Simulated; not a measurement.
Someone proposes this structure and relaxes it. Mg2O2, start arrangement: centred triangle, atoms in the order Mg-O-Mg-O.

```xyz
4

Mg     0.0000     0.0000     0.0000
O      2.2996     0.0000     0.0000
Mg    -1.1498     1.9915     0.0000
O     -1.1498    -1.9915     0.0000
```
Charge 0, spin multiplicity 1.

The numbers are results of PBE0-D3(BJ)/def2-TZVP, restricted, not measurements.

After 14 energy evaluations the energy has fallen by 117.5 kcal/mol and the atoms rearrange to a network that is planar, 4 bonds (1 Mg with 1 neighbour, 1 Mg with 3 neighbours, 2 O with 2 neighbours). Against the start: Newly counted as bonds: O2–O4 (3.98 → 1.46 Å). The end point (C2v): minimum.

Final geometry:
```xyz
4

Mg    -0.0558     0.0969     0.0000
O      1.4300    -1.0187     0.0000
Mg    -1.5415     2.6695     0.0000
O      0.1672    -1.7477     0.0000
```

Another start of this set ends 103.7 kcal/mol lower at this level ([O]1[Mg][O][Mg]1; D2h). The multiplicity was held at 1; other spin states were not compared, and one may lie lower. Bonds are judged by distance (1.2 times the sum of covalent radii, 1.32 for bridging hydrogen, 1.5 where pieces are held stiffly; atoms across a flat four-ring of two O, N, S or halogen bridges, and doubly bridged s-block atoms, are not joined).
